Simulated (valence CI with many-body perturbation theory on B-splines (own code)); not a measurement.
**E1 line list for Cn¹⁰⁷⁺**

Calculated by relativistic CI+MBPT: three valence electrons over a frozen Dirac-Fock core [He], a basis of 11 s, 11 p, 10 d, 8 f, 5 g, 2 h functions for each j, with the one-electron correlation potential Σ1, the two-electron term Σ2, the three-electron term Σ3, Breit, model QED; selected CI, second order for the rest, scaled by the run's own slope (own B-spline code, finite nucleus).

No measured spectrum was set against this ion. As an estimate, large intervals hold to a few tenths of a per cent, small ones and those within an open d or f shell to about a per cent. The start configuration was taken from a lighter ion of the sequence.

Lines 151 to 200 of 550 in falling wavelength, among levels below 3591.4 Ry, chosen from the strongest by gf and those to the six lowest levels. Wavelengths and rates use the calculated energies. Electric multipoles are in the length gauge, E1 and E2 with the static RPA response of the core. Weak lines are less certain than strong ones. Lines between different terms over intervals too small for the method are left out, as are lines whose strength nearly cancels. The highest levels of a list are the least certain.

Levels are named by their leading jj configuration (3d3/2^4 stands for four electrons in 3d with j = 3/2), which in mixed levels can hold well under half, so a name can repeat and another be missing. Letters in brackets count levels of one name in rising energy.

| λ vac (Å) | Upper | Lower | A (s⁻¹) | log gf | Branch % |
| --- | --- | --- | --- | --- | --- |
| 3.556 | (2s 2p3/2 3d3/2) J=5/2 [b] | (2s 2p1/2 4p3/2) J=3/2 [b] | 3.25e+13 | -0.43 | 0.3 |
| 3.554 | (2s 2p3/2 3p3/2) J=5/2 [b] | (2s 2p3/2 3s) J=3/2 [b] | 1.34e+14 | 0.18 | 5.9 |
| 3.553 | (2s 2p1/2 5p3/2) J=3/2 [b] | (2s 2p1/2 4d5/2) J=5/2 [b] | 3.44e+13 | -0.58 | 5.6 |
| 3.553 | (2s^2 5p3/2) J=3/2 | (2s^2 4d5/2) J=5/2 | 3.48e+13 | -0.58 | 10.7 |
| 3.553 | (2s 2p1/2 3d3/2) J=3/2 [a] | (2s 2p1/2 3p1/2) J=1/2 [a] | 1.01e+14 | -0.12 | 2.9 |
| 3.552 | (2p1/2^2 5p3/2) J=3/2 | (2p1/2^2 4d5/2) J=5/2 | 4.09e+13 | -0.51 | 6.5 |
| 3.552 | (2p1/2 2p3/2 3d3/2) J=5/2 [a] | (2p1/2 2p3/2 3p1/2) J=5/2 | 2.96e+13 | -0.47 | 1.3 |
| 3.551 | (2s 2p1/2 5p3/2) J=3/2 [a] | (2s 2p1/2 4d5/2) J=5/2 [a] | 4.01e+13 | -0.52 | 7.6 |
| 3.548 | (2p1/2 2p3/2 3d3/2) J=5/2 [a] | (2p1/2 2p3/2 3p1/2) J=3/2 [a] | 7.74e+13 | -0.06 | 3.5 |
| 3.548 | (2s 2p1/2 5p3/2) J=5/2 | (2s 2p1/2 4d5/2) J=7/2 | 3.64e+13 | -0.39 | 17.4 |
| 3.547 | (2s 2p3/2 3d3/2) J=1/2 [a] | (2s 2p3/2 3p1/2) J=3/2 [a] | 1.07e+14 | -0.39 | 1.0 |
| 3.547 | (2s 2p1/2 3d3/2) J=5/2 | (2s 2p1/2 3p1/2) J=3/2 | 1.07e+14 | 0.09 | 6.1 |
| 3.542 | (2p1/2 2p3/2 3d3/2) J=3/2 [a] | (2p1/2 2p3/2 3p1/2) J=3/2 [a] | 3.65e+13 | -0.56 | 0.7 |
| 3.542 | (2s 2p3/2 3p3/2) J=5/2 [a] | (2s 2p3/2 3s) J=3/2 [a] | 5.29e+13 | -0.22 | 4.3 |
| 3.540 | (2p1/2 2p3/2 3d3/2) J=7/2 | (2p1/2 2p3/2 3p1/2) J=5/2 | 1.00e+14 | 0.18 | 6.5 |
| 3.540 | (2p1/2 2p3/2 3d3/2) J=3/2 [a] | (2p1/2 2p3/2 3p1/2) J=1/2 | 6.03e+13 | -0.34 | 1.2 |
| 3.540 | (2p1/2^2 3p3/2) J=3/2 | (2p1/2^2 3s) J=1/2 | 1.48e+14 | 0.05 | 11.7 |
| 3.530 | (2s 2p3/2 3p3/2) J=7/2 | (2s 2p3/2 3s) J=5/2 | 1.51e+14 | 0.35 | 74.6 |
| 3.529 | (2s 2p3/2 3p3/2) J=1/2 [a] | (2s 2p3/2 3s) J=3/2 [a] | 1.06e+14 | -0.40 | 4.8 |
| 3.527 | (2s 2p1/2 3d3/2) J=3/2 [b] | (2s 2p1/2 3p1/2) J=3/2 | 4.66e+13 | -0.46 | 0.4 |
| 3.526 | (2p1/2 2p3/2 3p3/2) J=5/2 [b] | (2p1/2 2p3/2 3s) J=3/2 [b] | 7.05e+13 | -0.10 | 3.2 |
| 3.524 | (2p1/2 2p3/2 3p3/2) J=3/2 [b] | (2p1/2 2p3/2 3s) J=1/2 | 5.30e+13 | -0.40 | 2.2 |
| 3.522 | (2p1/2 2p3/2 3d3/2) J=1/2 [a] | (2p1/2 2p3/2 3p1/2) J=1/2 | 9.78e+13 | -0.44 | 2.3 |
| 3.519 | (2p1/2 2p3/2 3d3/2) J=5/2 [b] | (2p1/2 2p3/2 3p1/2) J=5/2 | 2.85e+13 | -0.50 | 0.2 |
| 3.518 | (2s 2p3/2 3p3/2) J=3/2 [b] | (2s 2p3/2 3s) J=3/2 [b] | 6.84e+13 | -0.29 | 3.2 |
| 3.513 | (2s 2p1/2 3p3/2) J=3/2 [a] | (2s 2p1/2 3s) J=1/2 [a] | 1.36e+14 | 0.00 | 24.6 |
| 3.511 | (2s 2p1/2 3p3/2) J=5/2 | (2s 2p1/2 3s) J=3/2 | 1.53e+14 | 0.23 | 76.6 |
| 3.511 | (2s^2 3p3/2) J=3/2 | (2s^2 3s) J=1/2 | 1.53e+14 | 0.05 | 62.9 |
| 3.505 | (2p1/2 2p3/2 3p3/2) J=5/2 [b] | (2p1/2 2p3/2 3s) J=5/2 | 7.43e+13 | -0.09 | 3.4 |
| 3.499 | (2p1/2 2p3/2 3p3/2) J=3/2 [b] | (2p1/2 2p3/2 3s) J=3/2 [a] | 6.54e+13 | -0.32 | 2.7 |
| 3.497 | (2s 2p1/2 3p3/2) J=3/2 [b] | (2s 2p1/2 3s) J=3/2 | 6.85e+13 | -0.30 | 6.0 |
| 3.495 | (2s 2p3/2 3p3/2) J=3/2 [b] | (2s 2p3/2 3s) J=1/2 | 8.51e+13 | -0.21 | 3.9 |
| 3.487 | (2s 2p3/2 3p3/2) J=1/2 [b] | (2s 2p3/2 3s) J=1/2 | 1.25e+14 | -0.34 | 9.2 |
| 3.474 | (2s 2p3/2 3p3/2) J=5/2 [a] | (2s 2p3/2 3s) J=5/2 | 8.42e+13 | -0.04 | 6.9 |
| 3.474 | (2p1/2 2p3/2 3p3/2) J=1/2 [b] | (2p1/2 2p3/2 3s) J=3/2 [b] | 1.08e+14 | -0.41 | 4.8 |
| 3.455 | (2s 2p1/2 5g7/2) J=7/2 [b] | (2s 2p1/2 4f7/2) J=7/2 [b] | 1.76e+13 | -0.60 | 2.8 |
| 3.455 | (2p1/2^2 5g7/2) J=7/2 | (2p1/2^2 4f7/2) J=7/2 | 2.01e+13 | -0.54 | 3.3 |
| 3.454 | (2s 2p1/2 5g7/2) J=7/2 [a] | (2s 2p1/2 4f7/2) J=7/2 [a] | 2.01e+13 | -0.54 | 3.1 |
| 3.454 | (2s^2 5g7/2) J=7/2 | (2s^2 4f7/2) J=7/2 | 1.89e+13 | -0.57 | 2.8 |
| 3.453 | (2s 2p1/2 5g7/2) J=9/2 | (2s 2p1/2 4f7/2) J=9/2 | 1.92e+13 | -0.47 | 3.1 |
| 3.417 | (2s 2p1/2 5g9/2) J=7/2 | (2s 2p1/2 4f7/2) J=5/2 | 5.41e+14 | 0.88 | 89.9 |
| 3.416 | (2s 2p1/2 5g9/2) J=7/2 | (2s 2p1/2 4f7/2) J=7/2 [b] | 3.57e+13 | -0.30 | 5.9 |
| 3.416 | (2s 2p1/2 5g9/2) J=9/2 [b] | (2s 2p1/2 4f7/2) J=7/2 [b] | 5.48e+14 | 0.98 | 91.8 |
| 3.416 | (2p1/2^2 5g9/2) J=9/2 | (2p1/2^2 4f7/2) J=7/2 | 5.77e+14 | 1.00 | 96.6 |
| 3.416 | (2s 2p1/2 5g9/2) J=9/2 [a] | (2s 2p1/2 4f7/2) J=7/2 [a] | 5.76e+14 | 1.00 | 96.6 |
| 3.415 | (2s^2 5g9/2) J=9/2 | (2s^2 4f7/2) J=7/2 | 5.77e+14 | 1.00 | 96.7 |
| 3.414 | (2s 2p1/2 5g9/2) J=11/2 | (2s 2p1/2 4f7/2) J=9/2 | 5.76e+14 | 1.08 | 96.7 |
| 3.414 | (2s 2p1/2 5g9/2) J=9/2 [b] | (2s 2p1/2 4f7/2) J=9/2 | 2.87e+13 | -0.30 | 4.8 |
| 3.387 | (2p1/2^2 5f5/2) J=5/2 | (2p1/2^2 4d5/2) J=5/2 | 2.41e+13 | -0.61 | 2.2 |
| 3.382 | (2s 2p1/2 5f5/2) J=5/2 [a] | (2s 2p1/2 4d5/2) J=5/2 [a] | 2.35e+13 | -0.62 | 1.9 |

(1) How does gf follow from A for the line at 3.495 Å?

Answers

(1) gf = 1.4992 × (2J+1)_upper × A / σ², with σ = 28608706 cm⁻¹ and 2J+1 = 4: gf = 0.623.

Timing: the calculation behind this needed 1.7 min (wall time) on one thread of Arm Neoverse V1. The host was shared with other jobs, which can slow a run.
